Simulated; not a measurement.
U82+, configuration [Ne]. All-electron calculation, non-relativistic Kohn-Sham, LDA (Slater exchange, Perdew-Wang correlation), spin-polarised, spherical densities, point nucleus; relativity is left out, which matters for an element this heavy. Program: a radial shooting solver on a logarithmic mesh with Libxc functionals.

Normalised radial functions P(r) = r R(r), r in bohr:

| r | 1s | 2s | 2p |
|---|---|---|---|
| 0.001298 | 2.0204 | 0.6867 | 0.0244 |
| 0.001429 | 2.1973 | 0.7466 | 0.0294 |
| 0.001572 | 2.3869 | 0.8107 | 0.0354 |
| 0.001731 | 2.5894 | 0.8789 | 0.0426 |
| 0.001905 | 2.8050 | 0.9514 | 0.0512 |
| 0.002097 | 3.0336 | 1.0281 | 0.0615 |
| 0.002309 | 3.2750 | 1.1087 | 0.0738 |
| 0.002521 | 3.5072 | 1.1859 | 0.0872 |
| 0.002775 | 3.7714 | 1.2732 | 0.1044 |
| 0.003055 | 4.0461 | 1.3634 | 0.1249 |
| 0.003362 | 4.3296 | 1.4554 | 0.1492 |
| 0.003701 | 4.6197 | 1.5484 | 0.1780 |
| 0.004074 | 4.9140 | 1.6411 | 0.2120 |
| 0.004485 | 5.2089 | 1.7318 | 0.2521 |
| 0.004936 | 5.5007 | 1.8187 | 0.2993 |
| 0.005434 | 5.7846 | 1.8994 | 0.3545 |
| 0.005981 | 6.0553 | 1.9711 | 0.4189 |
| 0.006584 | 6.3068 | 2.0308 | 0.4938 |
| 0.007247 | 6.5322 | 2.0747 | 0.5804 |
| 0.007978 | 6.7245 | 2.0988 | 0.6803 |
| 0.008781 | 6.8761 | 2.0986 | 0.7947 |
| 0.009666 | 6.9793 | 2.0694 | 0.9249 |
| 0.01064 | 7.0266 | 2.0062 | 1.0721 |
| 0.01171 | 7.0111 | 1.9038 | 1.2374 |
| 0.01289 | 6.9272 | 1.7575 | 1.4212 |
| 0.01419 | 6.7705 | 1.5628 | 1.6237 |
| 0.01562 | 6.5390 | 1.3163 | 1.8442 |
| 0.0172 | 6.2332 | 1.0158 | 2.0813 |
| 0.01893 | 5.8567 | 0.6607 | 2.3325 |
| 0.02083 | 5.4165 | 0.2531 | 2.5938 |
| 0.02293 | 4.9228 | -0.2024 | 2.8600 |
| 0.02525 | 4.3892 | -0.6978 | 3.1244 |
| 0.02779 | 3.8318 | -1.2214 | 3.3786 |
| 0.03059 | 3.2686 | -1.7579 | 3.6126 |
| 0.03367 | 2.7180 | -2.2884 | 3.8157 |
| 0.03706 | 2.1978 | -2.7912 | 3.9762 |
| 0.0408 | 1.7232 | -3.2426 | 4.0824 |
| 0.04491 | 1.3061 | -3.6188 | 4.1239 |
| 0.04943 | 0.9537 | -3.8975 | 4.0922 |
| 0.05398 | 0.6897 | -4.0517 | 3.9942 |
| 0.05942 | 0.4640 | -4.0980 | 3.8110 |
| 0.06541 | 0.2971 | -4.0130 | 3.5520 |
| 0.072 | 0.1803 | -3.8018 | 3.2265 |
| 0.07925 | 0.1031 | -3.4796 | 2.8491 |
| 0.08724 | 0.0552 | -3.0711 | 2.4387 |
| 0.09603 | 0.0275 | -2.6075 | 2.0171 |
| 0.1057 | 0.0127 | -2.1236 | 1.6068 |
| 0.1164 | 0.0053 | -1.6535 | 1.2279 |
| 0.1281 | 0.0020 | -1.2262 | 0.8966 |
| 0.141 | 0.0007 | -0.8624 | 0.6225 |
| 0.1552 | 0.0002 | -0.5724 | 0.4090 |
| 0.1708 | 0.0001 | -0.3567 | 0.2529 |
| 0.188 | 0.0000 | -0.2074 | 0.1462 |
| 0.207 | 0.0000 | -0.1118 | 0.0785 |
| 0.2278 | 0.0000 | -0.0554 | 0.0389 |

1s: eigenvalue -108530 eV, 0 radial nodes, <r> = 0.0164 bohr, 90 % of the charge inside 0.0292 bohr. 2s: eigenvalue -25044 eV, 1 radial node at r = 0.0220 bohr, <r> = 0.0677 bohr, 90 % of the charge inside 0.103 bohr. 2p: eigenvalue -24603 eV, 0 radial nodes, <r> = 0.0570 bohr, 90 % of the charge inside 0.0916 bohr.

Run time: the calculation behind this took 0.05 s (wall time) on one thread (processor not recorded).
